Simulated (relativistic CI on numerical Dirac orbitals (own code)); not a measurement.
# Slater and spin-orbit integrals, Lr36+

Method of calculation: Dirac-Coulomb-Breit CI, orbitals from a KLI potential per configuration, a model potential for QED, unscaled Slater integrals (own radial code, finite nucleus).

Slater integrals F^k, G^k are unscaled and averaged over j, outside the closed core [Kr] 4d10; ζ comes from projecting the Hamiltonian with its Breit term on Σ l·s of the shell.

- 4f14 5s2 5p5: ζ(5p) = 788460 cm⁻¹; <r>(5p) = 0.5481, <r^2>(5p) = 0.3368 (bohr units).
- 4f14 5s2 5p4 5d: F^2(5p,5p) = 189880, ζ(5p) = 789720, F^2(5p,5d) = 180110, G^1(5p,5d) = 222680, G^3(5p,5d) = 142670, ζ(5d) = 82254 cm⁻¹; <r>(5p) = 0.5479, <r^2>(5p) = 0.3365, <r>(5d) = 0.591, <r^2>(5d) = 0.3929 (bohr units).
- 4f14 5s2 5p4 5f: F^2(5p,5p) = 189850, ζ(5p) = 790800, F^2(5p,5f) = 171240, G^2(5p,5f) = 159120, G^4(5p,5f) = 111750, ζ(5f) = 14904 cm⁻¹; <r>(5p) = 0.5478, <r^2>(5p) = 0.3365, <r>(5f) = 0.6208, <r^2>(5f) = 0.4371 (bohr units).

Averages of the first 10 configurations, taken without configuration mixing, which lowers the lowest level and can move excited configurations by several eV; other configurations of the list can lie among them:

| Configuration | Parity | States | Average energy above the lowest level (eV) |
| --- | --- | --- | --- |
| 4f14 5s2 5p5 | odd | 6 | 49.6 |
| 4f14 5s 5p6 | even | 2 | 248.7 |
| 4f14 5s2 5p4 5d | even | 150 | 253.8 |
| 4f14 5s2 5p4 5f | odd | 210 | 443.5 |
| 4f14 5s 5p5 5d | odd | 120 | 449.5 |
| 4f14 5s2 5p4 5g | even | 270 | 611.5 |
| 4f14 5s 5p5 5f | even | 168 | 639.6 |
| 4f13 5s2 5p6 | odd | 14 | 486.2 |
| 4f14 5p6 5d | even | 10 | 653.6 |
| 4f14 5s2 5p3 5d 5f | even | 2800 | 648.5 |

Timing: the calculation behind this took 1.7 s (wall time) on one thread of Arm Neoverse N1. The host was shared, so the time is rough.
